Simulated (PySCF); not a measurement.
# How methods differ on the ionisation energy of Md⁶²⁺

Md⁶²⁺ [Kr] 4d3 (4F) → Md⁶³⁺ [Kr] 4d2 (3F), as a difference of total energies. Computed with PySCF 2.14 in an uncontracted even-tempered set (18 s from 9.8 bohr⁻², ratio 2.5; 14 p from 13 bohr⁻², ratio 2.5; 8 d from 13 bohr⁻², ratio 2.5; 4 f from 54 bohr⁻², ratio 2.7; 3 g from 81 bohr⁻², ratio 2.7), with scalar relativity by spin-free X2C-1e. The calculations carry no spin-orbit coupling.

```
method  ionisation energy (eV)
   UHF                  4147.0
   M06                  4149.3
  TPSS                  4148.1
```

Spin-orbit coupling is strong in these open shells (close to jj coupling). The scalar numbers leave it out and a first-order estimate fails, so it can dominate the gap to the real levels.

Breit and QED terms and the two-electron picture change are absent.

For comparison: 4194 ± 15 eV (theoretical estimate listed by NIST; NIST Atomic Spectra Database, ionization energies).
